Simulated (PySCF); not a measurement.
## Bonding in `CN(C)C1=C(F)N(C)CC1`

Compound: C7H13FN2.
Atom-mapped SMILES: `[CH3:1][N:2]([CH3:3])[C:4]1=[C:5]([F:6])[N:7]([CH3:8])[CH2:9][CH2:10]1` (hydrogens: H11, H12, H13 on C1; H14, H15, H16 on C3; H17, H18, H19 on C8; H20, H21 on C9; H22, H23 on C10)

Geometry (GFN2-xTB, Å), atoms numbered from 1 in this order:
```xyz
23
C7H13FN2 angstrom
C     -2.3263   -0.3171    1.1845
N     -1.7311   -0.2136   -0.1295
C     -2.5189    0.5818   -1.0487
C     -0.3539    0.0043   -0.1551
C      0.5411    0.0910    0.8344
F      0.3321    0.0522    2.1684
N      1.8717    0.2717    0.4200
C      2.9091   -0.3861    1.1815
C      1.8689   -0.0014   -1.0125
C      0.4043    0.1397   -1.4572
H     -1.7894   -1.0633    1.7658
H     -2.3139    0.6332    1.7340
H     -3.3602   -0.6422    1.0717
H     -2.5700    1.6406   -0.7575
H     -2.0991    0.5121   -2.0490
H     -3.5325    0.1815   -1.0717
H      2.7758   -0.1524    2.2356
H      3.8762   -0.0051    0.8547
H      2.8972   -1.4784    1.0536
H      2.2339   -1.0218   -1.2045
H      2.5320    0.7012   -1.5218
H      0.1161   -0.6227   -2.1817
H      0.2319    1.1220   -1.9047
```

Bond orders from the PBE0/pcSseg-1 density (PySCF). Isolated species at its GFN2-xTB geometry (one conformer only).

(1) Where do the orders between heavy atoms depart from those drawn in the SMILES?

(2) Give the Mayer order of every bond between heavy atoms, beside its length.

Answers

(1) The largest departure is 0.321, at C4–C5 (drawn double, 1.679). Drawn double or triple, more than 0.30 short of the drawn order: C4–C5 (1.679).

(2) 
```
  bond  drawn as  length (Å)  Mayer order
 C1–N2    single       1.446        0.982
 N2–C3    single       1.449        0.977
 N2–C4    single       1.395        0.964
 C4–C5    double       1.337        1.679
 C5–F6    single       1.351        0.934
 C5–N7    single       1.405        0.973
 N7–C8    single       1.445        0.961
 N7–C9    single       1.458        0.939
C9–C10    single       1.537        1.045
C10–C4    single       1.513        1.060
```

Bonds between the same two heavy elements. C–N: lowest N7–C9 (0.939, 1.458 Å), highest C1–N2 (0.982, 1.446 Å). C–C: lowest C9–C10 (1.045, 1.537 Å), highest C4–C5 (1.679, 1.337 Å).

Question: And the bonds to hydrogen?

Answer: C–H: 0.92 to 0.97 (13 bonds).

Question: Sum the orders of all bonds at each heavy atom with more than one neighbour and set the sums beside the valence in the SMILES.

Answer: C1 3.860 (drawn 4), N2 2.923 (drawn 3), C3 3.855 (drawn 4), C4 3.703 (drawn 4), C5 3.586 (drawn 4), N7 2.873 (drawn 3), C8 3.840 (drawn 4), C9 3.878 (drawn 4), C10 3.961 (drawn 4). Orders between atoms that aren't bonded are not in these sums.

The Mayer order sums products of elements of PS (density times overlap matrix) between the two atoms' basis functions, so it depends on the basis set.

Cost: the PBE0/pcSseg-1 NMR shielding run behind this (23 atoms in its input) took 54 s of wall time on one thread of Arm Neoverse V2, with a peak memory of 1.1 GiB. The host was shared with other jobs, which can slow a run.
